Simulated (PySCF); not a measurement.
Property card for `CO[SiH2]/C=C/[SiH2]N`

Compound: C₃H₁₁NOSi₂.
Atom-mapped SMILES: `[CH3:1][O:2][SiH2:3]/[CH:4]=[CH:5]/[SiH2:6][NH2:7]` (hydrogens: H8, H9, H10 on C1; H11, H12 on Si3; H13 on C4; H14 on C5; H15, H16 on Si6; H17, H18 on N7)

Some functional groups and rings: C=C double bond, Si–H bond and C–Si bond.

From GFN2-xTB geometry:

```
Point group of the GFN2-xTB geometry                  : C1
Rotational constants A, B, C of the GFN2-xTB geometry : 4.738, 0.560, 0.536 GHz
```

**B3LYP/def2-SVPD ground state and vertical TDDFT (core frozen in the response) (PySCF)**

```
Dipole moment                                                     : 2.25 D
HOMO energy                                                       : -7.21 eV
LUMO energy                                                       : -1.23 eV
HOMO–LUMO gap                                                     : 5.98 eV
Lowest singlet excitation                                         : 5.13 eV (242 nm, f = 0.005)
Strongest line among the 8 lowest singlet transitions             : S5 at 6.43 eV (193 nm, f = 0.392)
Lowest triplet excitation (Tamm–Dancoff)                          : 4.07 eV
Static isotropic polarisability                                   : 104.1 au
Electronic spatial extent ⟨r²⟩ about the centre of nuclear charge : 2103 bohr²
```

From PBE0/pcSseg-1 ground state and GIAO shieldings, non-relativistic (PySCF):

```
Lowest Hirshfeld atomic charge                              : -0.32 e on N7
Highest Hirshfeld atomic charge                             : +0.39 e on Si3
13C chemical shifts (computed TMS as zero) by class         : 161.1 (C5), 160.3 (C4), 53.3 (C1) ppm
1H chemical shifts (computed TMS as zero) by class          : 7.22 (H13), 7.10 (H14), 5.10 (H15/H16), 5.05 (H11/H12), 3.79 (H8/H9/H10), 0.03 (H17/H18) ppm
Isotropic shieldings of nuclei other than C and H, by class : 262 (N7), 335 (O2), 375 (Si3), 390 (Si6) ppm
Mayer bond orders between heavy atoms                       : C1–O2 0.90, O2–Si3 0.98, Si3–C4 0.86, C4–C5 1.92, C5–Si6 0.87, Si6–N7 1.03
```

Monoisotopic mass (most abundant isotopes): 133.0379 u.

The 8 singlets span 5.13 to 6.87 eV, and their oscillator strengths add up to 0.54. With B = h/(8π²I), that is 505.379 GHz u Å² over I, the principal moments of inertia are 106.7, 902.5 and 942.7 u Å² (most abundant isotopes). The largest Löwdin shares of the LUMO are 0.31 on C5, 0.30 on C4, 0.09 on Si3 and 0.09 on Si6. The polarisability is 15.43 Å³ as a volume (1 au = 0.148185 Å³), or 1.45 au for each of the 72 electrons. The rotational constants make it an asymmetric top with κ = (2B − A − C)/(A − C) = -0.99, nearer the prolate limit (−1). The principal polarisabilities are 85.5, 93.3 and 133.5 au; their mean is the isotropic value.

One conformer (not necessarily the lowest) at the GFN2-xTB geometry, without solvent or vibrations. NMR classes are plain means over equivalent atoms (diastereotopic ones count apart unless rotation or inversion swaps them), as if these changed places fast; in this geometry the members of some classes differ.

Shape of the structure used: `[CH3:1][O:2][SiH2:3]/[CH:4]=[CH:5]/[SiH2:6][NH2:7]`: C1–O2–Si3–C4 -57°, O2–Si3–C4–C5 155°, C4–C5–Si6–N7 160°, H–N7–Si6–C5 -47°, H–N7–Si6–C5 175°.

Wall times with 18 atoms in the input: PBE0/pcSseg-1 NMR shielding, 36 s on one thread of Intel Xeon Platinum 8259CL; TDDFT B3LYP/def2-SVPD, 85 s on one thread of Arm Neoverse N1. The times give a sense of scale, and aren't a controlled comparison. The hosts were shared with other jobs.
